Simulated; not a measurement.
Reactions of BFH₅NSi (`B[SiH](N)F`).

Program: an electronic-structure code. Geometries: PBE0-D4/def2-TZVP. ΔE: electronic, gas phase. CCSD(T)/CBS adds triple-zeta CCSD(T) − MP2 to the extrapolated MP2 energy (def2 sets, frozen cores). This one scheme is used for every species, atoms too. DFT in def2-TZVPP. B3LYP here is the variant with VWN-RPA as its local correlation; programs differ in this. Open shells (•) are unrestricted, without spin–orbit coupling. Spin–orbit coupling would lower the free atoms: a little for B, F, Si. For Ge outer-core shells are correlated without core-valence functions, so the limit isn't a true one: a few kJ/mol of doubt a bond, and 10 to 20 or more in all where bonds break to atoms. Scalar relativity is left out up to krypton. Each species was taken in one conformer, which may not be the lowest.

```json
{"reaction": "`B[SiH](N)F` + `NCS` → `BNCS` + `N[SiH2]F`", "CCSD(T)/CBS(def2) (kcal/mol)": "-44.8"}
{"reaction": "`B[SiH](N)F` + H₂ → `B[SiH2]F` + NH₃", "CCSD(T)/CBS(def2) (kcal/mol)": "11.8"}
{"reaction": "`B[SiH](N)F` + H₂O → `B[SiH](O)F` + NH₃", "CCSD(T)/CBS(def2) (kcal/mol)": "-8.4"}
{"reaction": "`B[SiH](N)F` → `BF` + `N[SiH]`", "CCSD(T)/CBS(def2) (kcal/mol)": "33.7"}
{"reaction": "`B[SiH](N)F` + `N[SiH](F)S` → `N[Si@@H](F)S[Si@@H](N)F` + BH₃", "CCSD(T)/CBS(def2) (kcal/mol)": "-22.8"}
{"reaction": "`B[SiH](N)F` + `O[CH2][GeH3]` → `BO[CH2][GeH3]` + `N[SiH2]F`", "CCSD(T)/CBS(def2) (kcal/mol)": "-43.1"}
{"reaction": "`B[SiH](N)F` → B• + F• + 5 H• + N• + Si•", "CCSD(T)/CBS(def2) (kcal/mol)": "745.4"}
{"reaction": "`B[SiH](N)F` + `C[Si](F)([SiH3])S` → `B[Si](C)(F)[SiH3]` + `N[SiH](F)S`", "CCSD(T)/CBS(def2) (kcal/mol)": "?"}
{"reaction": "`B[SiH](N)F` + `O[Si](O)(O)O` → `BO[Si](O)(O)O` + `N[SiH2]F`", "CCSD(T)/CBS(def2) (kcal/mol)": "?"}
{"reaction": "`B[SiH](N)F` + `COC(O)S` → `BSC(O)OC` + `N[SiH2]F`", "CCSD(T)/CBS(def2) (kcal/mol)": "?"}
```

Task: Fill in the missing values. (Estimate.)

Result: the program gave: `B[SiH](N)F` + `C[Si](F)([SiH3])S` → `B[Si](C)(F)[SiH3]` + `N[SiH](F)S`: 0.0 kcal/mol; `B[SiH](N)F` + `O[Si](O)(O)O` → `BO[Si](O)(O)O` + `N[SiH2]F`: -37.8 kcal/mol; `B[SiH](N)F` + `COC(O)S` → `BSC(O)OC` + `N[SiH2]F`: -33.4 kcal/mol.

Largest T1 diagnostic: 0.015, for `N[SiH]`.

Wall-clock times of runs on species here (2 to 13 atoms): PBE0-D4/def2-TZVPP single point (22 runs), 0.05 to 19 s each on 2 to 4 threads, plus one NVIDIA H100 GPU for 2 of the runs; PBE0-D4/def2-TZVP relaxation (22 runs), 0.15 to 77 s each on 2 to 4 threads, plus one NVIDIA H100 GPU for 2 of the runs; CCSD(T)/def2-TZVPP single point (22 runs), 0.1 s to 4.6 min each on 2 to 4 threads, plus one NVIDIA H100 GPU for 3 of the runs; PBE0-D4/def2-TZVP vibrational analysis (17 runs), 0.15 s to 4.1 min each on 2 to 4 threads, plus one NVIDIA H100 GPU for one of the runs. They ran on various AMD EPYC, Arm Neoverse and Intel Xeon processors (where recorded). Some hosts and some GPUs were shared, and the program was a development build.
